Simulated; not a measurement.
```yaml
crystal:
  periodic: [false, false, false]
  atoms:
    - {symbol: B, position_ang: [-0.222885, -0.774277, 1.224255]}
    - {symbol: C, position_ang: [1.046971, 0.081104, 1.235308]}
    - {symbol: N, position_ang: [0.700963, 0.471939, 0.093662]}
    - {symbol: B, position_ang: [-0.214589, 0.582758, -0.973581]}
    - {symbol: O, position_ang: [-0.001536, -0.132063, -2.113110]}
    - {symbol: H, position_ang: [-1.224913, -0.283204, 1.655163]}
    - {symbol: H, position_ang: [-0.184603, -1.876868, 0.770750]}
    - {symbol: H, position_ang: [1.934229, 0.431275, 1.760610]}
    - {symbol: H, position_ang: [-1.097155, 1.386379, -0.862003]}
    - {symbol: H, position_ang: [-0.653383, 0.061857, -2.788052]}
basis:
  gaussian: {orbitals: 6-31G, point_charges: [{charge: 2.00, position_ang: [4.707, 0.756, -0.281]}]}
total_charge: 1
magnetization: {spin_polarized: true, initial_magnetization: 1}
hamiltonian: {xc: {name: RPBE}, dispersion: d3bj}
```

```sh
$ dft run in.yaml --threads 2 --pin off --events-out ev --progress --plain --max-ram 4352MiB
```

Shortened log:

```
Functional definition: RPBE
746 factors; integrals over basis functions are off by at most 2.1e-4 eV
mean field evaluation 1: about -5969.9833 eV, gradient 6.8e1 eV
mean field evaluation 2: about -5785.2831 eV, gradient 1.6e2 eV
mean field evaluation 4: about -5985.3824 eV, gradient 3.2e1 eV
mean field evaluation 8: about -5991.5413 eV, gradient 9.1e-1 eV
mean field evaluation 16: about -5991.5264 eV, gradient 1.3e-3 eV
mean field -5991.52637772 eV, -220.1845331788 hartree, gradient 1.5e-5 eV, S^2 0.754777; 4 other end points of the search recorded, 0 dependent functions left out
reference -5991.52640140 eV, -220.1845340490 hartree; 18, 17 occupied and 37, 38 virtual orbitals, 746 factors
Total energy: -5992.45808232 eV, -220.2187726914 hartree
```

It took 1.9 s on 2 threads of an Arm Neoverse V2 on a shared host, with 0.12 GiB of host memory at the peak.
